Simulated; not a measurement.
The numbers below are computed, except where a source is named.
Correlation energies from several functionals, in hartree. Species: B+ [He] 2s2; Tc2+ [Kr] 4d5. Level of theory: non-relativistic Kohn-Sham, exchange-only PBE, spin-polarised, spherical densities, point nucleus (a radial shooting solver on a logarithmic mesh with Libxc functionals). Every spin shell is full or empty, so the densities are truly spherical. Functionals are evaluated on that one density, not self-consistently.

functional         B+     Tc2+
PW92         -0.25182  -3.8575
VWN5         -0.25278  -3.8754
PZ           -0.25162  -3.8495
Chachiyo     -0.24619  -3.8007
PBE         -0.091258  -2.1047
PBEsol       -0.11215  -2.3919
P86          -0.10056  -2.3835
PW91         -0.10216  -2.2817
AM05         -0.22066  -3.5847
OP (B88)     -0.11220  -1.9589
TPSS        -0.092993  -2.1049
SCAN        -0.090948  -2.0973
r2SCAN      -0.091192  -2.1123
B95          -0.10574  -2.5480

Cost: of two timed runs behind this, the shorter needed 0.08 s of wall time and the longer 0.21 s, on one thread (processor not recorded).
